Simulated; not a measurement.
CH6Al2Si, 10 atoms. Charge 0, multiplicity 1. The bonds changed during the relaxation, so this is another structure than the one it started from. All runs use 2 threads of an Arm Neoverse V1 on a shared host. Correlated methods freeze the cores.

Problem. Give the basis size and wall time and peak host memory of each of these runs. RKS PBE0-D4/def2-TZVP relaxation (8 steps); RKS PBE0-D4/def2-TZVP frequencies; RKS PBE0-D4/def2-SVP energy; RHF-CCSD(T)/def2-TZVPP energy; RKS ωB97X-V/def2-TZVPP energy; RKS CAM-B3LYP-D4/def2-TZVPP energy; RKS B3LYP-D4/def2-TZVPP energy and forces; RKS ωB97M-V/def2-QZVPP energy; RKS r2SCAN-D4/def2-TZVPP energy and forces; RKS ωB97M-V/def2-SVP energy; direct RPA on PBE orbitals/def2-TZVPP energy; RHF-MP2/def2-QZVPP energy. (An estimate is asked.)

Solution. The program gave: Other jobs shared the machine, so times are rough.

```tsv
level	job	functions	wall time	peak host memory (GiB)
RKS PBE0-D4/def2-SVP	energy	98	1.9 s	0.18
RKS CAM-B3LYP-D4/def2-TZVPP	energy	241	6.5 s	0.68
RKS B3LYP-D4/def2-TZVPP	energy and forces	241	8.5 s	0.7
direct RPA on PBE orbitals/def2-TZVPP	energy	241	9 s	0.61
RKS r2SCAN-D4/def2-TZVPP	energy and forces	241	9 s	0.35
RKS ωB97M-V/def2-SVP	energy	98	11 s	0.3
RKS ωB97X-V/def2-TZVPP	energy	241	15 s	0.74
RHF-MP2/def2-QZVPP	energy	447	32 s	2.5
RKS ωB97M-V/def2-QZVPP	energy	447	40 s	1.9
RKS PBE0-D4/def2-TZVP	relaxation (8 steps)	178	47 s	0.45
RKS PBE0-D4/def2-TZVP	frequencies	178	3.6 min	0.47
RHF-CCSD(T)/def2-TZVPP	energy	241	8 min	1.7
```

B3LYP here is the variant with VWN-RPA as its local correlation; programs differ in this.
